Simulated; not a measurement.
Reaction (formal exchange of groups at a Ga–O bond): `C[O][Ga]([NH2])[F]` + `CO[CH2][GeH3]` → `[NH2][Ga]([F])[GeH3]` + `COCOC`

Gas-phase electronic energies from the program, PBE0-D4/def2-TZVP geometries. CCSD(T)/CBS is the MP2 limit (def2-TZVPP, def2-QZVPP) plus CCSD(T) − MP2 in def2-TZVPP, frozen cores. DFT in def2-TZVPP. B3LYP here is the variant with VWN-RPA as its local correlation; programs differ in this. For Ga, Ge outer-core shells are correlated without core-valence functions, which leaves a few kJ/mol of doubt a bond. Scalar relativity is left out up to krypton. One conformer a species, not always the lowest.

| level | ΔE (kJ/mol) | difference from CCSD(T)/CBS |
| --- | --- | --- |
| PBE-D4 | -8.0 | -17.1 |
| r2SCAN-D4 | -0.5 | -9.6 |
| PBE0-D4 | -5.2 | -14.3 |
| B3LYP-D4 | 0.2 | -8.9 |
| ωB97X-V | 3.4 | -5.7 |
| ωB97M-V | 1.1 | -8.0 |
| B2PLYP | 8.1 | -1.0 |
| PBE | -7.9 | -17.0 |
| r2SCAN | -0.4 | -9.5 |
| PBE0 | -5.0 | -14.1 |
| B3LYP | 0.2 | -8.9 |
| HF/def2-TZVPP | 11.3 | 2.2 |
| MP2/def2-TZVPP | 19.1 | 10.0 |
| SCS-MP2/def2-TZVPP | 19.5 | 10.4 |
| CCSD/def2-TZVPP | 11.6 | 2.5 |
| CCSD(T)/def2-TZVPP | 10.9 | 1.8 |
| HF/def2-QZVPP | 12.7 | 3.6 |
| MP2/def2-QZVPP | 18.5 | 9.4 |
| SCS-MP2/def2-QZVPP | 19.9 | 10.8 |
| HF/CBS(def2) | 12.9 | 3.8 |
| MP2/CBS(def2) | 17.2 | 8.1 |
| CCSD/CBS(def2) | 9.8 | 0.7 |
| CCSD(T)/CBS | 9.1 | 0 |

Largest T1 diagnostic among the species: 0.013.

CCSD(T)/CBS has its own doubt, a few kJ/mol and more with outer-core shells, so smaller differences from it don't rank the levels.

Wall times of runs on species here (9 to 13 atoms): PBE-D4/def2-TZVPP single point (4 runs), 1.9 to 3.5 s each on 2 to 4 threads; CCSD(T)/def2-TZVPP single point (4 runs), 9 s to 3.7 min each on 2 to 4 threads, plus one NVIDIA H100 GPU for one of the runs. They ran on AMD EPYC 7R13 or Arm Neoverse V2. The hosts and some GPUs were shared, so the times are rough. The program was a development build.
